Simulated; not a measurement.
A set of 12 reactions (ligand exchange), with CCSD(T)/CBS values in kJ/mol:

```tsv
reaction	ΔE
`C[Si](N)(N)[SiH3]` + `NC(O)(F)F` → `NC(F)(F)O[SiH3]` + `C[SiH](N)N`	-92.0
`NB(F)Br` + H₂S → `NB(S)Br` + H–F	65.1
`NB(N)O[SiH3]` + `NC(O)(F)F` → `NC(F)(F)O[SiH3]` + `NB(N)O`	10.9
`[SiH3]OB(O[SiH3])O[SiH3]` + `BNCC` → `BN([SiH3])CC` + `OB(O[SiH3])O[SiH3]`	67.9
`CC[Se][Hf]([Cl])([Cl])[Cl]` + H₂Se → `[Cl][Hf]([Cl])([Cl])[SeH]` + `CC[SeH]`	6.0
`[F][Ge]([F])([F])[Br]` + H–F → `[F][Ge]([F])([F])[F]` + HBr	22.2
`C[Si]Cl` + H₂S → `C[Si]S` + HCl	17.5
`[NH2][AlH][SiH2][SiH2]Cl` + CH₃NH₂ → `C[NH][AlH][NH2]` + `[SiH3][SiH2]Cl`	-62.8
`C/C([SiH3])=C\F` + `NC(N)O` → `NC(O)N[SiH3]` + `C/C=C\F`	-41.6
`B[SiH](C)B[SiH3]` + `N[SiH3]` → `[SiH3]BN[SiH3]` + `B[SiH2]C`	-144.0
`[OH][In]([F])[Br]` + `CNC` → `C[N](C)[In]([OH])[F]` + HBr	115.0
`[CH3][GeH2][C]#N` + CH₃OH → `C[O][GeH2][CH3]` + `C#N`	0.8
```

Isolated molecules relaxed with PBE0-D4/def2-TZVP; ΔE leaves out vibrations. CCSD(T)/CBS adds triple-zeta CCSD(T) − MP2 to the extrapolated MP2 energy (def2 sets, frozen cores). This one scheme is used for every species. Double bonds are as drawn, so ΔE can hold a change between cis and trans. DFT in def2-TZVPP. B3LYP here is the variant with VWN-RPA as its local correlation; programs differ in this. Elements past krypton have def2 core potentials. For Br, Ge, Hf, In, Se outer-core shells are correlated without core-valence functions, which leaves a few kJ/mol of doubt a bond. Scalar relativity is left out up to krypton. Each species was taken in one conformer, which may not be the lowest. Close contacts that the SMILES don't draw, and that count in the energies: H···Hf 2.67 Å in `CC[Se][Hf]([Cl])([Cl])[Cl]`.

Question: Give the mean, mean absolute and largest difference (level minus CCSD(T)/CBS, kJ/mol) for: PBE-D4, r2SCAN-D4, PBE0-D4, ωB97M-V, B2PLYP, PBE, r2SCAN, B3LYP, MP2/def2-TZVPP, SCS-MP2/def2-TZVPP, CCSD/def2-TZVPP, CCSD(T)/def2-TZVPP, SCS-MP2/def2-QZVPP, HF/CBS(def2). (An estimate is asked.)

Answer: Computed: 
```
             level  mean  mean absolute  largest
            PBE-D4   4.9            7.2     27.1
         r2SCAN-D4   2.2            4.2     10.1
           PBE0-D4   4.7            6.2     19.8
           ωB97M-V   0.3            3.8     10.7
            B2PLYP  -0.6            5.4     12.4
               PBE   4.9            7.2     24.4
            r2SCAN   2.1            4.4     11.4
             B3LYP   1.0            7.1     19.3
    MP2/def2-TZVPP  -2.4            3.6     -8.0
SCS-MP2/def2-TZVPP  -2.8            4.7    -11.4
   CCSD/def2-TZVPP  -0.2            4.0    -10.7
CCSD(T)/def2-TZVPP  -0.2            2.2     -9.0
SCS-MP2/def2-QZVPP  -3.0            4.1    -12.5
      HF/CBS(def2)  -0.3           18.4     37.8
```

The largest T1 diagnostic in the set is 0.016, for `C[N](C)[In]([OH])[F]` (customary mark 0.02).

CCSD(T)/CBS is a level of theory with its own doubt, and the functionals carry their triple-zeta basis error, so these figures describe this set and don't rank the functionals.

Wall times of runs on species here (2 to 16 atoms): PBE-D4/def2-TZVPP single point (43 runs), 0.2 to 6 s each on 2 to 4 threads, plus one NVIDIA H100 GPU for 5 of the runs; r2SCAN-D4/def2-TZVPP single point (43 runs), 0.45 to 11 s each on 2 to 4 threads, plus one NVIDIA H100 GPU for 5 of the runs; CCSD(T)/def2-QZVPP single point (10 runs), 0.75 to 87 s each on 2 to 4 threads, plus one NVIDIA H100 GPU for 2 of the runs; wB97M-V/def2-TZVPP single point (43 runs), 0.55 to 26 s each on 2 to 4 threads, plus one NVIDIA H100 GPU for 5 of the runs; PBE0-D4/def2-TZVP relaxation (43 runs), 0.6 s to 2.3 min each on 2 to 4 threads, plus one NVIDIA H100 GPU for 5 of the runs; PBE0-D4/def2-TZVP vibrational analysis (33 runs), 1.2 s to 7.2 min each on 2 to 4 threads, plus one NVIDIA H100 GPU for 2 of the runs. They ran on various AMD EPYC, Arm Neoverse and Intel Xeon processors (where recorded). Some hosts and some GPUs were shared, and the program was a development build.
